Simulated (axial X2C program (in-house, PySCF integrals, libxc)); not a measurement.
**Testing model relations on CoAt⁺**

A bond curve at the r2SCAN level, two-component, was computed with an in-house relativistic program for diatomic molecules (basis At dyall-cv3z [12s14p10d5f1g], Co dyall-cv3z [9s10p6d3f2g] (cores contracted in-house)) for the state Ω = 9/2 (⟨Sz⟩ = 1.53, ⟨Lz⟩ = 2.97 at r2SCAN). Its fit gives Re = 2.4940 Å, ωe = 232.2 cm⁻¹, ωexe = 0.707 cm⁻¹ and αe = 2.292e-04 cm⁻¹; the masses are 209.9871 and 58.9332 u. Two-component means X2C with spin–orbit coupling and atomic mean-field Coulomb and Gaunt terms.

(1) Find the reduced mass, Be and the force constant.

(2) A Morse curve ties αe to the other constants (Pekeris). How well does that hold?

(3) Where do the fundamental and the first overtone lie?

(4) Estimate the centrifugal constant by the Kratzer relation.

Occupations by symmetry block were frozen at the best pattern of an incomplete PBE0 search. Density functionals use the spin component along the axis (collinear). Without a current term, density functionals place determinants with orbital angular momentum somewhat too high. With several unpaired electrons one determinant need not be a pure state. At some level and bond length an empty orbital lies below a filled one. Under one Hamiltonian the search converged a single determinant, so lower ones may well exist.

Results:

(1) From the r2SCAN values: μ = 46.0181 u. Be = 16.8576/(μ Re²) = 0.05889 cm⁻¹. k = 5.8918×10⁻⁷ μ ωe² = 1.46 mdyn/Å.

(2) αe(Morse) = 6Be²/ωe × (√(ωexe/Be) − 1) = 2.209e-04 cm⁻¹; the r2SCAN curve gives 2.292e-04 cm⁻¹, a ratio of 0.96.

(3) ν(1←0) = ωe − 2ωexe = 230.8 cm⁻¹; ν(2←0) = 2ωe − 6ωexe = 460.2 cm⁻¹.

(4) D = 4Be³/ωe² = 1.52e-08 cm⁻¹.

Timing: the run behind this (2 atoms in its input) took 9.9 s of wall time on one thread of Arm Neoverse V1. The host was shared with other jobs.
